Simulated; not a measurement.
Bk+, 96 electrons, occupied as [Rn] 5f9 7s1.

Calculated with a radial shooting solver on a logarithmic mesh with Libxc functionals: Dirac Kohn-Sham, BLYP, spin-unpolarised, spherical densities, finite nucleus; open shells fill j = l - 1/2 first; Fermi nuclear charge, rms radius 5.82 fm (estimated from 0.836 A^(1/3) + 0.57 fm).

Energy parts (eV):
| part | energy |
|---|---|
| total | -876215.98 |
| kinetic | 1104843.81 |
| electron-nucleus | -2290495.45 |
| Hartree | 323857.54 |
| exchange-correlation | -14421.87 |

Orbitals (lengths in bohr, moments of r in powers of bohr; <r^-3> diverges for s and p1/2; r(max) is where P^2 peaks; r(90%) holds 90 % of the orbital's charge):
orbital  occ.  eigenvalue (eV)    r(max)   <1/r>  r(90%)  <r^-3>  small-component weight
1s1/2       2        -131714.9  0.007361   135.0  0.0235       -                1.44e-01
2s1/2       2        -25112.12   0.04471   34.58  0.0827       -                3.44e-02
2p1/2       2        -24293.57   0.03137   34.61  0.0712       -                3.46e-02
2p3/2       4        -19296.31   0.04098   24.24  0.0857   42920                2.86e-02
3s1/2       2        -6448.873    0.1266   12.50   0.201       -                1.19e-02
3p1/2       2        -6067.744    0.1167   12.43   0.193       -                1.19e-02
3p3/2       4        -4900.416    0.1356   9.677   0.220   10900                1.01e-02
3d3/2       4        -4295.271    0.1038   9.582   0.196    1950                9.99e-03
3d5/2       6        -4065.860    0.1088   9.059   0.203    1452                9.56e-03
4s1/2       2        -1696.034    0.2809   5.367   0.421       -                4.41e-03
4p1/2       2        -1519.920    0.2762   5.262   0.422       -                4.31e-03
4p3/2       4        -1207.504    0.3123   4.318   0.475    2961                3.62e-03
4d3/2       4        -927.3191    0.2992   4.144   0.478   503.1                3.41e-03
4d5/2       6        -870.9685    0.3094   3.960   0.494   363.8                3.25e-03
4f5/2       6        -501.8699    0.2598   3.712   0.491   92.82                2.91e-03
4f7/2       8        -486.5396    0.2642   3.643   0.499   86.23                2.84e-03
5s1/2       2        -388.6473    0.5755   2.421   0.849       -                1.49e-03
5p1/2       2        -317.2364    0.5886   2.310   0.884       -                1.39e-03
5p3/2       4        -238.6005    0.6616   1.952   0.998   741.1                1.14e-03
5d3/2       4        -133.7064    0.7052   1.731    1.13   106.6                9.31e-04
5d5/2       6        -122.0134    0.7285   1.658    1.17   75.65                8.75e-04
5f5/2       6         -10.3594    0.8909   1.109    2.00   9.309                4.26e-04
5f7/2       3          -8.9131    0.9100   1.070    2.11   8.277                4.01e-04
6s1/2       2         -60.1775     1.215   1.006    1.90       -                3.57e-04
6p1/2       2         -39.3126     1.321  0.8885    2.16       -                2.83e-04
6p3/2       4         -27.2403     1.535  0.7301    2.58   105.3                2.00e-04
7s1/2       1          -9.2821     3.164  0.3445    5.26       -                4.45e-05

The highest occupied level is 5f7/2 at -8.913 eV. For comparison, the ionisation energy in NIST's Atomic Spectra Database is 11.9 eV (semi-empirical). In exact Kohn-Sham theory the highest level is minus the ionisation energy, but local and semilocal functionals leave it too shallow, through self-interaction and a potential that decays too fast; potentials with the right tail come closer.

Beside tabulated values, note that spin-unpolarised runs miss the spin-polarisation part of the exchange energy of open shells.

Time and hardware: the calculation behind this took 0.18 s of wall time on one thread (processor not recorded).
